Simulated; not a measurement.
The numbers below are computed, except where a source is named.
Species: Fm LXXI. Configuration: [Ar] 3d10 4s2 (the NIST ground configuration).

Code: a radial shooting solver on a logarithmic mesh with Libxc functionals. Model: scalar-relativistic Kohn-Sham, r2SCAN, spin-polarised, spherical densities, finite nucleus; meta-GGA in the generalised Kohn-Sham scheme; Fermi nuclear charge, rms radius 5.89 fm (estimated from 0.836 A^(1/3) + 0.57 fm).

Energy parts (hartree):
part                       energy
total                 -30117.8012
kinetic                37715.4801
electron-nucleus      -71783.0514
Hartree                 4313.0433
exchange-correlation    -363.2733

Orbitals (lengths in bohr, moments of r in powers of bohr):
orbital,occ.,eigenvalue (hartree),<1/r>,<r^4>
1s,2,-5419.441,143.8,1.239e-07
2s,2,-1186.557,34.05,0.00001606
2p,6,-987.4889,26.98,0.00001600
3s,2,-426.2114,12.67,0.0005234
3p,6,-370.9515,10.74,0.0006462
3d,10,-330.9975,9.844,0.0004841
4s,2,-211.4247,6.219,0.007033
4p,0,-190.5540,5.500,0.008831
5s,0,-124.3536,3.792,0.04948

The highest occupied level is 4s at -5753.2 eV. The electron density at the nucleus is 1.37e+07 e/bohr^3 (large components only).

The run behind this took 0.2 s (wall time) on one thread (processor not recorded).
